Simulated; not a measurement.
Values are calculated unless marked as measured or tabulated.
All-electron atom: Hf VI in [Xe] 4f(5/2: 6, 7/2: 6) 6p(1/2: 1, 3/2: 0) (not the ground configuration).

Code: a radial shooting solver on a logarithmic mesh with Libxc functionals. Model: Dirac Kohn-Sham, PBE, spin-unpolarised, spherical densities, finite nucleus; Fermi nuclear charge, rms radius 5.347 fm.

Energy parts (hartree):
total: -15088.5159
kinetic: 16873.6446
electron-nucleus: -37376.5878
Hartree: 5721.0120
exchange-correlation: -306.5847

Orbitals (lengths in bohr, moments of r in powers of bohr; <r^-3> diverges for s and p1/2; r(max) is where P^2 peaks):
1s1/2: occ. 2; eigenvalue (hartree) -2398.227; <1/r> 83.78; r(max) 0.01190; <r> 0.01899
2s1/2: occ. 2; eigenvalue (hartree) -412.4250; <1/r> 20.31; r(max) 0.06826; <r> 0.07978
2p1/2: occ. 2; eigenvalue (hartree) -394.0918; <1/r> 20.28; r(max) 0.05092; <r> 0.06613
2p3/2: occ. 4; eigenvalue (hartree) -350.3015; <1/r> 17.23; r(max) 0.05754; <r> 0.07385; <r^-3> 14840
3s1/2: occ. 2; eigenvalue (hartree) -96.38041; <1/r> 7.450; r(max) 0.1924; <r> 0.2082
3p1/2: occ. 2; eigenvalue (hartree) -88.23762; <1/r> 7.366; r(max) 0.1804; <r> 0.1981
3p3/2: occ. 4; eigenvalue (hartree) -78.85490; <1/r> 6.580; r(max) 0.1941; <r> 0.2125; <r^-3> 3318
3d3/2: occ. 4; eigenvalue (hartree) -65.04601; <1/r> 6.470; r(max) 0.1524; <r> 0.1864; <r^-3> 570.9
3d5/2: occ. 6; eigenvalue (hartree) -63.00041; <1/r> 6.282; r(max) 0.1562; <r> 0.1908; <r^-3> 490.2
4s1/2: occ. 2; eigenvalue (hartree) -21.83292; <1/r> 3.133; r(max) 0.4374; <r> 0.4669
4p1/2: occ. 2; eigenvalue (hartree) -18.48974; <1/r> 3.025; r(max) 0.4378; <r> 0.4729
4p3/2: occ. 4; eigenvalue (hartree) -16.32242; <1/r> 2.753; r(max) 0.4665; <r> 0.5051; <r^-3> 767.6
4d3/2: occ. 4; eigenvalue (hartree) -10.81592; <1/r> 2.540; r(max) 0.4645; <r> 0.5239; <r^-3> 115.4
4d5/2: occ. 6; eigenvalue (hartree) -10.41544; <1/r> 2.474; r(max) 0.4736; <r> 0.5349; <r^-3> 97.17
4f5/2: occ. 6; eigenvalue (hartree) -3.57524; <1/r> 2.030; r(max) 0.4449; <r> 0.6183; <r^-3> 17.52
4f7/2: occ. 6; eigenvalue (hartree) -3.50438; <1/r> 2.004; r(max) 0.4497; <r> 0.6264; <r^-3> 16.77
5s1/2: occ. 2; eigenvalue (hartree) -5.02756; <1/r> 1.246; r(max) 0.9917; <r> 1.082
5p1/2: occ. 2; eigenvalue (hartree) -4.00486; <1/r> 1.135; r(max) 1.058; <r> 1.173
5p3/2: occ. 4; eigenvalue (hartree) -3.65326; <1/r> 1.047; r(max) 1.131; <r> 1.254; <r^-3> 124.2
6p1/2: occ. 1; eigenvalue (hartree) -1.54186; <1/r> 0.4980; r(max) 2.474; <r> 2.613
6p3/2: occ. 0; eigenvalue (hartree) -1.46361; <1/r> 0.4721; r(max) 2.612; <r> 2.743; <r^-3> 28.36

The highest occupied level is 6p1/2 at -41.956 eV. Summed over all electrons, <r^2> = 32.42 bohr^2, which gives a Langevin (diamagnetic) susceptibility term of -25.7 x 10^-6 cm^3/mol.

Timing: the run behind this took 0.18 s of wall time on one thread (processor not recorded).
